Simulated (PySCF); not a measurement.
# Building multiplets from coupling constants

Bonds (- single, = double, # triple, : aromatic): N1-C2, C2:C3, C3:C4, C4:C5, C5:C6, C6-B7, B7-F8, B7-F9, C6:C10, C10:C2. N1 carries H11, H12; C3 carries H13; C4 carries H14; C5 carries H15; C10 carries H16.

Computed data (PySCF): GIAO B97-2/pcSseg-1 shieldings, PBE0-D3(BJ)/def2-SVP geometry, B3LYP/pcJ-1 coupling constants (spin–dipole term only in couplings to heteroatoms). Single conformer, no solvent model, no relativistic terms, one averaged value for each set of equivalent atoms.

δ = σ(ref) − σ, references computed at the same level: TMS for 13C (σref 183.69), 1H (σref 31.38).

Spectrometer: 800 MHz for 1H. First-order analysis; couplings under 1 Hz (under 4 Hz in carbon signals) are ignored, and nearly equal couplings are merged; the smaller ones broaden or split the lines further.

Question: What pattern does C3 show in the proton-coupled 13C spectrum?

Answer: A doublet of doublets of doublets at δ 119.8: 162.0 Hz to H13 (1 × 1H, 1 bond away), 8.6 Hz to H15 (1 × 1H, 3 bonds away), 5.6 Hz to H16 (1 × 1H, 3 bonds away). Lines in Hz from the centre (relative intensity): +88.1 (1), +82.5 (1), +79.5 (1), +73.9 (1), -73.9 (1), -79.5 (1), -82.5 (1), -88.1 (1). The outer lines are 176.2 Hz apart, the sum of the couplings kept, or 0.876 ppm at this field.

Question: What pattern does C4 show in the proton-coupled 13C spectrum?

Answer: A doublet at δ 131.8: 165.9 Hz to H14 (1 × 1H, 1 bond away). Lines in Hz from the centre (relative intensity): +83.0 (1), -83.0 (1). The outer lines are 165.9 Hz apart, the sum of the couplings kept, or 0.825 ppm at this field.

Question: What pattern does C6 show in the proton-coupled 13C spectrum?

Answer: A triplet of doublets of doublets at δ 125.8: 36.1 Hz to F8/F9 (2 × 19F, 2 bonds away), 7.5 Hz to H14 (1 × 1H, 3 bonds away), 4.2 Hz to H15 (1 × 1H, 2 bonds away). Lines in Hz from the centre (relative intensity): +42.0 (1), +37.8 (1), +34.5 (1), +30.2 (1), +5.8 (2), +1.6 (2), -1.6 (2), -5.8 (2), -30.2 (1), -34.5 (1), -37.8 (1), -42.0 (1). The outer lines are 83.9 Hz apart, the sum of the couplings kept, or 0.417 ppm at this field.

Question: What pattern does H16 show (1H)?

Answer: A doublet at δ 7.06: 2.6 Hz to H13 (1 × 1H, 4 bonds away). Lines in Hz from the centre (relative intensity): +1.3 (1), -1.3 (1). The outer lines are 2.6 Hz apart, the sum of the couplings kept, or 0.003 ppm at this field.

Exchangeable OH/NH protons stand at their gas-phase positions; hydrogen bonding in a real sample shifts them, mostly to higher δ. Unscaled 3J(H,H) at this level run about 10 % above measured values.

Wall times with 16 atoms in the input: B97-2/pcSseg-1 NMR shielding, 54 s; B3LYP/pcJ-1 indirect spin-spin coupling, 3.4 min. They ran on one thread of Arm Neoverse N1. Each time covers all that its run computed. The hosts were shared with other jobs.
